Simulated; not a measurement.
The same ligand exchange along the group B, Al, Ga.

Isolated molecules relaxed with PBE0-D4/def2-TZVP; ΔE leaves out vibrations. CCSD(T)/CBS adds triple-zeta CCSD(T) − MP2 to the extrapolated MP2 energy (def2 sets, frozen cores). This one scheme is used for every species. DFT in def2-TZVPP. For Ga outer-core shells are correlated without core-valence functions, which leaves a few kJ/mol of doubt a bond. Scalar relativity is left out up to krypton. Each species was taken in one conformer, which may not be the lowest.

```
                                                       reaction  MP2/CBS(def2) (kJ/mol)  ωB97X-V (kJ/mol)  r2SCAN-D4 (kJ/mol)  B2PLYP (kJ/mol)
                  `C[SiH2]B(F)Cl` + NH₃ → `NB(F)Cl` + `C[SiH3]`                    -141              -139                -140             -145
`C[SiH2][Al]([F])[Cl]` + NH₃ → `[NH2][Al]([F])[Cl]` + `C[SiH3]`                     -93               -84                 -84              -90
`C[SiH2][Ga]([F])[Cl]` + NH₃ → `[NH2][Ga]([F])[Cl]` + `C[SiH3]`                     -11                -7                   0               -8
```

Give the CCSD(T)/CBS values in the same order. (An estimate is asked.)

The program gave: -136, -85, -6 kJ/mol.

Largest T1 diagnostic: 0.013, for `C[SiH2][Ga]([F])[Cl]`.

Wall times of runs on species here: PBE0-D4/def2-TZVP vibrational analysis (6 runs), 7.5 s to 2.5 min each. They ran on 2 to 4 threads of AMD EPYC 7R13 or Arm Neoverse V2 (where recorded), plus one NVIDIA H100 GPU for one of the runs. Some shared hosts and GPUs; development build.
